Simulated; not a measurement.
Am3+, 92 electrons, occupied as [Xe] 4f14 5d10 5f6 6s1 6p6 7p1 (not the ground configuration).

All-electron calculation, Dirac Kohn-Sham, revPBE, spin-unpolarised, spherical densities, finite nucleus; open shells fill j = l - 1/2 first; Fermi nuclear charge, rms radius 5.9048 fm. Program: a radial shooting solver on a logarithmic mesh with Libxc functionals.

Energy parts (eV):
part                       energy
total                  -829757.68
kinetic                1032844.31
electron-nucleus      -2153903.66
Hartree                 305111.19
exchange-correlation    -13809.51

Orbitals (lengths in bohr, moments of r in powers of bohr; <r^-3> diverges for s and p1/2; r(max) is where P^2 peaks; r(90%) holds 90 % of the orbital's charge):
\begin{tabular}{lrrrrrrr}
orbital & occ. & eigenvalue (eV) & <r^-3> & r(90%) & r(max) & <1/r> & small-component weight \\ \hline
1s1/2 & 2 & -125114.5 & - & 0.0242 & 0.007664 & 129.8 & 1.37e-01 \\
2s1/2 & 2 & -23683.66 & - & 0.0853 & 0.04622 & 33.07 & 3.26e-02 \\
2p1/2 & 2 & -22891.94 & - & 0.0737 & 0.03266 & 33.07 & 3.28e-02 \\
2p3/2 & 4 & -18398.02 & 39730 & 0.0878 & 0.04199 & 23.65 & 2.73e-02 \\
3s1/2 & 2 & -6065.113 & - & 0.207 & 0.1307 & 11.99 & 1.12e-02 \\
3p1/2 & 2 & -5698.002 & - & 0.199 & 0.1206 & 11.91 & 1.12e-02 \\
3p3/2 & 4 & -4653.845 & 9995 & 0.226 & 0.1391 & 9.417 & 9.60e-03 \\
3d3/2 & 4 & -4068.555 & 1785 & 0.201 & 0.1067 & 9.321 & 9.50e-03 \\
3d5/2 & 6 & -3860.529 & 1347 & 0.209 & 0.1115 & 8.834 & 9.10e-03 \\
4s1/2 & 2 & -1598.795 & - & 0.435 & 0.2903 & 5.146 & 4.13e-03 \\
4p1/2 & 2 & -1430.407 & - & 0.437 & 0.2858 & 5.040 & 4.03e-03 \\
4p3/2 & 4 & -1153.779 & 2685 & 0.489 & 0.3212 & 4.184 & 3.41e-03 \\
4d3/2 & 4 & -884.9275 & 453.0 & 0.495 & 0.3084 & 4.007 & 3.20e-03 \\
4d5/2 & 6 & -834.5726 & 332.3 & 0.510 & 0.3184 & 3.836 & 3.05e-03 \\
4f5/2 & 6 & -480.7328 & 83.72 & 0.512 & 0.2688 & 3.581 & 2.71e-03 \\
4f7/2 & 8 & -467.2488 & 78.02 & 0.519 & 0.2732 & 3.517 & 2.65e-03 \\
5s1/2 & 2 & -385.2236 & - & 0.885 & 0.5982 & 2.306 & 1.37e-03 \\
5p1/2 & 2 & -318.0333 & - & 0.923 & 0.6132 & 2.195 & 1.27e-03 \\
5p3/2 & 4 & -250.0562 & 657.0 & 1.04 & 0.6854 & 1.875 & 1.05e-03 \\
5d3/2 & 4 & -151.1266 & 93.19 & 1.17 & 0.7342 & 1.656 & 8.52e-04 \\
5d5/2 & 6 & -140.9600 & 67.33 & 1.21 & 0.7574 & 1.590 & 8.04e-04 \\
5f5/2 & 6 & -35.8742 & 8.689 & 1.88 & 0.9352 & 1.099 & 4.12e-04 \\
5f7/2 & 0 & -34.5434 & 7.918 & 1.93 & 0.9528 & 1.074 & 3.95e-04 \\
6s1/2 & 1 & -82.8459 & - & 1.92 & 1.258 & 0.9846 & 3.46e-04 \\
6p1/2 & 2 & -62.5527 & - & 2.14 & 1.361 & 0.8836 & 2.84e-04 \\
6p3/2 & 4 & -50.6092 & 112.0 & 2.44 & 1.545 & 0.7564 & 2.20e-04 \\
7p1/2 & 1 & -19.9657 & - & 4.93 & 3.242 & 0.3639 & 5.92e-05 \\
7p3/2 & 0 & -17.7936 & 21.30 & 5.45 & 3.630 & 0.3254 & 4.95e-05 \\
\end{tabular}

The highest occupied level is 7p1/2 at -19.966 eV. The configuration is held as typed, so some empty levels lie below it. The electron density at the nucleus is 7.886e+06 e/bohr^3. The density falls to 0.001 e/bohr^3 at r = 4.37 bohr.

Time and hardware: the run behind this took 0.23 s of wall time on one thread (processor not recorded).
